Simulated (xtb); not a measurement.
xtb input:

```bash
xtb mol.xyz --gfn 1 --opt tight --chrg -1 --uhf 0
```
mol.xyz:
```
3

F     -0.00000000    -0.00000000    -1.72816969
F      0.00000000     0.00000000     0.00000000
F      0.00000000     0.00000000     1.72816969
```

What final total energy does it print?

-15.53368 Eh (GFN1-xTB).

It need not be the lowest isomer of its formula.
